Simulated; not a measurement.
The dubnium ion Db2+, 103 electrons, occupied as [Rn] 5f14 6d2 7s1. Method: Dirac Kohn-Sham, AM05, spin-unpolarised, spherical densities, point nucleus; open shells fill j = l - 1/2 first; computed with a radial shooting solver on a logarithmic mesh with Libxc functionals.

X-ray form factor f0, the Fourier transform of the density (f0(0) = 103):

| sin(theta)/lambda (1/angstrom) | f0 (electrons) |
|---|---|
| 0.05 | 101.929 |
| 0.1 | 99.004 |
| 0.15 | 94.870 |
| 0.2 | 90.160 |
| 0.25 | 85.295 |
| 0.3 | 80.515 |
| 0.4 | 71.672 |
| 0.5 | 64.105 |
| 0.6 | 57.820 |
| 0.8 | 48.282 |
| 1 | 41.454 |
| 1.25 | 35.124 |
| 1.5 | 30.123 |
| 2 | 22.307 |

Time and hardware: the calculation behind this took 0.35 s (wall time) on one thread of Arm Neoverse N1. The host was shared, so the time is rough.
